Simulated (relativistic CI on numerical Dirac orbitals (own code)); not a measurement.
## Ac⁸⁴⁺: sensitivity of the levels to the model

Base calculation: Dirac-Coulomb-Breit CI, KLI orbitals optimised for each configuration, QED by a radiative potential, unscaled Slater integrals.

CI space (outside the closed core 1s2): 2s²2p, 2s2p², 2p³, 2s²3s, 2p²3s, 2s²3p, 2p²3p, 2s²3d, 2p²3d, 2s2p3s, 2s2p3p, 2s2p3d, 2s²4s, 2s²4p, 2s²4d, 2s²4f. Levels of other configurations are missing.

Variants: (1) one mean potential for all configurations. Shifts of the energy above 2s²2p ²P°1/2, in eV, for the lowest level and the first level of each name with at least 55 % of one term (blank where a level changes its place among those of its configuration and J or its character, or is not in the variant):

```tsv
Level	Base	Δ(1)
2s²2p ²P°1/2	0.0	0.0
2s²2p ²P°3/2	3479.6	+0.2
2s2p² ⁴P3/2	3752.0	+0.4
2s2p² ²D5/2	3795.5	+0.4
2s2p² ²P1/2	3895.1	+0.4
2s2p² ²D3/2	3895.6	+0.4
2s2p² ⁴P5/2	7250.1	+0.4
2s2p² ²S1/2	7393.3	+0.4
2s2p² ²P3/2	7394.0	+0.4
2p³ ⁴S°3/2	7700.4	+0.8
2p³ ²D°5/2	7721.9	+0.8
2p³ ²P°1/2	7800.2	+0.9
2s²3s ²S1/2	16591.9	-0.8
2s²3p ²P°1/2	16714.3	-0.6
2s2p3s ⁴P°1/2	16849.9	-1.0
2s2p3s ⁴P°3/2	16883.0	-1.0
2s2p3s ²P°1/2	16928.0	-0.9
2s2p3p ⁴D1/2	16952.5	-0.8
2s²3p ²P°3/2	17741.9	-0.5
2s²3d ²D3/2	17811.3	-0.9
2s2p3d ⁴F°3/2	18054.5	-1.4
2s²3d ²D5/2	18072.5	-0.8
```

At this charge energies of transitions that change n are usually good to better than 1 %, and those within a shell (Δn = 0) to a few per cent.

Ionisation energy from the two ground configurations alone: base 29154.9 eV. The NIST ASD value (theoretical) is 29160 eV.

LS names give the leading component of a level, which can be under half, so a name can repeat, a term be missing and a line seem to break the LS rules.

Of two timed runs behind this, the shorter took 0.29 s of wall time and the longer 0.37 s, on one thread (processor not recorded).
